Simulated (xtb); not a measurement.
xtb input:

```bash
xtb mol.xyz --gfn 2 --ohess tight --chrg 0 --uhf 1
```
mol.xyz:
```
20

C     -2.34331365    -1.01795082    -0.70351305
C     -1.20293909     0.09634332    -0.54322310
C     -1.79222351     1.31321286     0.13853657
C     -0.07049606    -0.50110056     0.19866132
C      1.14863920     0.40939173     0.30510530
C      2.37823354    -0.26235294     0.95310972
C      3.48113186    -0.45198181     0.41097332
H     -1.91273228    -1.85305709    -1.22646377
H     -3.14539531    -0.63818023    -1.27936899
H     -2.72838253    -1.30755110     0.27016133
H     -0.84777529     0.35789495    -1.52832503
H     -2.10543691     1.15604444     1.12306457
H     -1.04774269     2.14961880     0.09714073
H     -2.64229721     1.64427918    -0.43440953
H      0.23408721    -1.44600056    -0.28372532
H      1.46722124     0.76655887    -0.69865595
H      0.89245667     1.29397841     0.90255008
H      2.23071428    -0.51805025     1.98372669
H      3.68077794    -0.20231204    -0.68023628
H      4.31332815    -0.96513336     0.96417950
```

**Question.** Predict the final energy.

**Answer.** -21.51058 Eh (GFN2-xTB).
